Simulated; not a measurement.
PBE against B3LYP (VWN5) for WF3Cl3, multiplicity 1. Each level is taken at its own relaxed geometries (where no basis is named, def2-TZVP with def2 ECPs; DFT functionals carry a dispersion term only where D3 is named).

The structure compared is the lowest at B3LYP (VWN5) among those that both levels reach and that pass the checks made (modes over 15 cm⁻¹, clear bonding, no singlet with degenerate open orbitals and, where defined, T1 under 0.022 for singlets or 0.03 for open shells and <S²> within 0.1 of the pure value). Its geometry at B3LYP (VWN5):

```xyz
7

W     -0.0290     0.0000     0.0000
Cl    -0.1067     0.0000     2.2993
Cl    -0.1067     0.0000    -2.2993
Cl     2.2598     0.0000     0.0000
F     -0.0616     1.8539     0.0000
F     -1.8942     0.0000     0.0000
F     -0.0616    -1.8539     0.0000
```
Charge 0, spin multiplicity 1.

| quantity | PBE | B3LYP (VWN5) | PBE − B3LYP (VWN5) |
|---|---|---|---|
| octahedral, trans Cl/F, Cl/F, Cl/F (C3v) above octahedral, trans Cl/Cl, Cl/F, F/F (C2v) [sorted bond angles differing by up to 91°] (kcal/mol) | 1.1 | 1.5 | -0.4 |
| mean Cl–W bond (Å) | 2.297 | 2.297 | 0.000 |
| mean F–W bond (Å) | 1.869 | 1.858 | +0.011 |
| highest mode (cm⁻¹) | 665 | 688 | -23 |
| harmonic zero-point energy (kcal/mol) | 6.77 | 6.92 | -0.15 |

Energy differences are electronic, without zero-point terms. The ab initio and DFT runs are restricted. Only some starts were tried; other isomers or loose complexes may lie lower. Modes are matched by rank, not by symmetry. 

B3LYP (VWN5) is itself an approximate functional, so these are differences between two approximations. Differences are taken before rounding.
Like structures have the same bonds, angles within 12° and torsions within 30°; open shells and d-metal species must also agree within 0.045 Å and 12 % in the top mode, and such a diatomic may not be both longer by over 0.015 Å and stiffer by over 3 % at one level, to screen out the grossest mismatches of electronic state.
Spin–orbit coupling is left out, which matters for heavy atoms.
Bonds are judged by distance (1.2 times the sum of covalent radii, 1.32 for bridging hydrogen, 1.5 where pieces are held stiffly; atoms across a flat four-ring of two O, N, S or halogen bridges, and doubly bridged s-block atoms, are not joined).
